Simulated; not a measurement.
Intended: CH2N (SMILES C#[NH+]), charge +1, singlet, at a GFN2-xTB geometry, HF/def2-TZVP.

The input:
Input:
```yaml
crystal:
  periodic: [false, false, false]
  atoms:
    - {symbol: C, position_ang: [-0.00000000, -0.00000000, -0.60033760]}
    - {symbol: N, position_ang: [0.00000000, 0.00000000, 0.53266898]}
    - {symbol: H, position_ang: [-0.00000000, -0.00000000, -1.67489223]}
    - {symbol: H, position_ang: [0.00000000, 0.00000000, 1.54823496]}
basis:
  gaussian:
    orbitals: def2-TZVP
hamiltonian:
  xc: hf
total_charge: 1.5
```

Output, abridged:

```
Error: invalid value for `total_charge`: a molecule in open space takes a whole number
```

Question: Find the mistake and give the fix.

Answer: The charge isn't a whole number. The program stops before any SCF cycle: `Error: invalid value for 'total_charge': a molecule in open space takes a whole number`. Mend: a whole number.
```diff
   xc: hf
-total_charge: 1.5
+total_charge: 1
```
The mended run converges to -93.19815 Eh.
